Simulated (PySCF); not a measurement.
The aim was a calculation of C$_{5}$H$_{4}$N, charge -1, singlet, at a GFN2-xTB geometry (in this run its highest filled SCF level lies above zero, so its values depend strongly on the basis, on diffuse functions most of all) with MP2/STO-3G in PySCF.

The PySCF input:
```python
from pyscf import gto, scf, mp

mol = gto.Mole()
mol.atom = '''
N 
C  1 2.754053
C  1 1.327129 2 59.543263
C  1 1.337325 3 116.219825 2 -0.000000
C  4 1.412790 1 129.774698 3 0.000000
C  3 1.383678 1 122.767175 4 -0.000000
H  2 1.099452 6 117.341020 3 180.000000
H  3 1.095267 1 115.910132 4 180.000000
H  4 1.100957 1 111.802737 3 -180.000000
H  6 1.093347 3 119.883940 8 -0.000000
'''
mol.basis = 'sto-3g'
mol.charge = -1
mol.verbose = 4
mol.spin = 1
mol.build()

mf = scf.RHF(mol)
mf.kernel()

pt = mp.MP2(mf)
pt.kernel()
print('E(MP2) = %.10f' % pt.e_tot)
```

It wrote (shortened):

```
Traceback (most recent call last):
  File "input.py", line 20, in <module>
  File "site-packages/pyscf/gto/mole.py", line 2604, in build
  File "site-packages/pyscf/gto/mole.py", line 2392, in nelec
RuntimeError: Electron number 42 and spin 1 are not consistent
Note mol.spin = 2S = Nalpha - Nbeta, not 2S+1
```

### Question
Find the mistake and give the fix.

### Answer
spin was given the multiplicity 2S+1, but PySCF reads 2S. The program stops before any SCF cycle: `RuntimeError: Electron number 42 and spin 1 are not consistent`. Mend: spin=0.
```diff
 mol.charge = -1
-mol.spin = 1
 mol.build()
```
The mended run converges to -243.17698 Eh.
